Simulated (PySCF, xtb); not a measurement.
Al(F)2(OH)(SH2) (AlF2H3OS), SMILES S.[OH][Al]([F])[F] (of its parts, which are bonded in the computed structure), neutral, multiplicity 1.

GFN2-xTB (xtb 6.7.1) at its own geometry gives an orbital gap of 5.61 eV and a dipole moment of 5.15 D.

The structure is a stationary point at PBE0-D3(BJ)/def2-SVP. The structure was generated by enumeration; whether it is a known compound was not checked. Other conformers were not sampled.

Task: What does PBE/def2-TZVP (PySCF) give? (Estimate from the structure and the level; the computed values follow.)

Result: gap 5.39 eV (levels -7.17 and -1.79 eV), dipole 3.63 D.
